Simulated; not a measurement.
Reaction (redistribution): `N[SiH2][GaH2]` + `CC1[SiH2]C1=O` → `C[SiH](N)[GaH2]` + `O=C1C[SiH2]1`

Isolated molecules relaxed with PBE0-D4/def2-TZVP; ΔE leaves out vibrations. CBS: MP2 limit from def2 TZ/QZ plus the TZ coupled-cluster correction, frozen cores. Functionals use def2-TZVPP. B3LYP here is the variant with VWN-RPA as its local correlation; programs differ in this. For Ga outer-core shells are correlated without core-valence functions, which leaves a few kJ/mol of doubt a bond. Scalar relativity is left out up to krypton. Each species was taken in one conformer, which may not be the lowest.

```csv
level,ΔE (kJ/mol),difference from CCSD(T)/CBS
PBE-D4,-36.0,4.8
r2SCAN-D4,-39.2,1.6
PBE0-D4,-38.3,2.5
ωB97X-V,-40.1,0.7
ωB97M-V,-42.7,-1.9
PBE,-35.5,5.3
r2SCAN,-39.1,1.7
PBE0,-37.9,2.9
B3LYP,-37.7,3.1
HF/def2-TZVPP,-39.7,1.1
CCSD/def2-TZVPP,-40.6,0.2
HF/def2-QZVPP,-39.7,1.1
MP2/def2-QZVPP,-39.9,0.9
SCS-MP2/def2-QZVPP,-38.8,2.0
HF/CBS(def2),-39.7,1.1
CCSD/CBS(def2),-42.1,-1.3
CCSD(T)/CBS,-40.8,0
```

Largest T1 diagnostic among the species: 0.017.

CCSD(T)/CBS has its own doubt, a few kJ/mol and more with outer-core shells, so smaller differences from it don't rank the levels.

Wall-clock times of runs on species here (8 to 12 atoms): PBE-D4/def2-TZVPP single point (4 runs), 2.5 to 3.1 s each; PBE0-D4/def2-TZVP vibrational analysis (3 runs), 1.7 to 2.8 min each. They ran on 2 to 4 threads of Arm Neoverse V1 or Arm Neoverse V2. The hosts were shared, so the times are rough. The program was a development build.
